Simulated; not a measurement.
Reactions of `[F][SnH]([Cl])[Cl]`.

Gas-phase electronic energies from the program, PBE0-D4/def2-TZVP geometries. CBS: MP2 limit from def2 TZ/QZ plus the TZ coupled-cluster correction, frozen cores. This one scheme is used for every species. DFT in def2-TZVPP. No spin–orbit coupling; open shells (•) take unrestricted orbitals. def2 core potentials past Kr. For Se, Sn outer-core shells are correlated without core-valence functions, which leaves a few kJ/mol of doubt a bond. Scalar relativity is left out up to krypton. Each species was taken in one conformer, which may not be the lowest.

```tsv
reaction	CCSD(T)/CBS(def2) (eV)
`[F][SnH]([Cl])[Cl]` + H₂S → `[F][SnH]([SH])[Cl]` + HCl	0.22
`[F][SnH]([Cl])[Cl]` + CH₃OH → `C[O][SnH]([Cl])[Cl]` + H–F	0.18
`[F][SnH]([Cl])[Cl]` + `F[C](F)F`• → `[F][Sn]([Cl])[Cl]`• + `FC(F)F`	-1.62
`[F][SnH]([Cl])[Cl]` + CH₃NH₂ → `C[NH][SnH]([F])[Cl]` + HCl	?
`[F][SnH]([Cl])[Cl]` + H₂Se → `[Cl][SnH]([Cl])[SeH]` + H–F	-0.35
`[F][SnH]([Cl])[Cl]` + H₂O → `[OH][SnH]([Cl])[Cl]` + H–F	0.24
`[F][SnH]([Cl])[Cl]` + `[OH]`• → `[F][Sn]([Cl])[Cl]`• + H₂O	?
```

Fill in the missing values. (An estimate is asked.)

Computed: `[F][SnH]([Cl])[Cl]` + CH₃NH₂ → `C[NH][SnH]([F])[Cl]` + HCl: +0.77 eV; `[F][SnH]([Cl])[Cl]` + `[OH]`• → `[F][Sn]([Cl])[Cl]`• + H₂O: -2.15 eV.

Largest T1 diagnostic: 0.016, for `[F][Sn]([Cl])[Cl]`•.

Wall-clock times of runs on species here (2 to 10 atoms): PBE0-D4/def2-TZVPP single point (17 runs), 0.15 to 5.5 s each; PBE0-D4/def2-TZVP vibrational analysis (16 runs), 0.8 s to 3.1 min each. They ran on 2 to 4 threads of various AMD EPYC and Arm Neoverse processors (where recorded). Some hosts were shared with other jobs. The program was a development build.
